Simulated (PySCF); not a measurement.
Where the electron goes

Cu(py)(CF3), C6H5CuF3N (singlet state).
Structure used (PBE0-D3(BJ)/def2-SVP), in Å, numbered top down from 1:
```
atom  x, y, z in Å
Cu1    0.0190    0.0323   -1.8315
N2    -0.0118   -0.0162    0.1045
C3    -0.5534    0.9916    0.8030
C4    -0.5882    1.0003    2.1920
C5    -0.0385   -0.0765    2.8832
C6     0.5249   -1.1226    2.1566
C7     0.5173   -1.0530    0.7691
H8    -0.9729    1.8164    0.2215
H9    -1.0417    1.8424    2.7174
H10   -0.0499   -0.1006    3.9753
H11    0.9675   -1.9874    2.6536
H12    0.9483   -1.8518    0.1604
C13    0.0546    0.1031   -3.7691
F14   -1.0176   -0.4818   -4.3695
F15    1.1336   -0.5021   -4.3361
F16    0.0744    1.3720   -4.2642
```

The calculation used PySCF, TDDFT CAM-B3LYP/def2-SVPD, vertical, gas phase, core orbitals frozen in the response.

Kohn–Sham orbitals with the atoms that hold most of them (Löwdin shares over 4%, at most four atoms; ? is withheld):

```json
{"orbital": "LUMO+2", "ε (eV)": "0.44", "atoms": "Cu1 29%, C6 10%, C4 10%, C5 10%"}
{"orbital": "LUMO+1", "ε (eV)": "-0.69", "atoms": "C4 19%, C6 19%, C7 18%, C3 18%"}
{"orbital": "LUMO", "ε (eV)": "-1.32", "atoms": "?"}
{"orbital": "HOMO", "ε (eV)": "?", "atoms": "Cu1 46%, C13 25%, F16 8%, F14 8%"}
{"orbital": "HOMO-1", "ε (eV)": "-9.29", "atoms": "?"}
{"orbital": "HOMO-2", "ε (eV)": "-9.35", "atoms": "Cu1 88%"}
{"orbital": "HOMO-3", "ε (eV)": "-9.35", "atoms": "Cu1 98%"}
```

Problem. Give the leading atoms of the LUMO.

Solution. C5 (bonded to 2 C and H) 24%; N2 (bonded to 2 C and Cu) 21%; C3 (bonded to C, N and H) 12%; C7 (bonded to C, N and H) 12%. By element: carbon 49% or more, nitrogen 21%.

Problem. Which atoms hold the HOMO-1, and with what shares?

Solution. Cu1 (bonded to C and N) 88%.

Problem. What is the HOMO energy, and the HOMO–LUMO gap?

Solution. ε(HOMO) = -7.66 eV; the gap is 6.34 eV (0.2331 hartree).

Problem. How does S1 compare with the orbital gap of 6.34 eV?

Solution. S1 is at 3.77 eV (f = 0.0031), 2.58 eV below the gap, made of HOMO→LUMO (91%). 

Problem. Give energy, strength and leading configuration of S1 and S2, and follow the Löwdin shares of the leading atoms from the occupied to the empty orbital.

Solution. 
- S1 (3.77 eV, f 0.0031), HOMO→LUMO (91%): Cu1 46% → at most 13%, C13 25% → at most 13%, C5 at most 9% → 24%, N2 at most 9% → 21%; the Löwdin share of copper is 46% in HOMO and at most 13% in LUMO
- S2 (4.61 eV, f 0.0000), HOMO→LUMO+1 (93%): Cu1 46% → at most 18%, C13 25% → at most 18%, C4 at most 9% → 19%, C6 at most 9% → 19%; the Löwdin share of copper is 46% in HOMO and at most 18% in LUMO+1

Orbitals of the list HOMO-3 to LUMO+2 that lie within 0.01 eV of each other are written together with a slash and their weights summed (≥ marks a lower bound); for degenerate orbitals outside that list single weights are arbitrary.

Löwdin shares depend on the basis, the more so with diffuse functions.

Cost: the TDDFT CAM-B3LYP/def2-SVPD run behind this (16 atoms in its input) took 83 s of wall time on 2 threads of AMD EPYC 9R45, with a peak memory of 2 GiB. The host was shared with other jobs, which can slow a run.
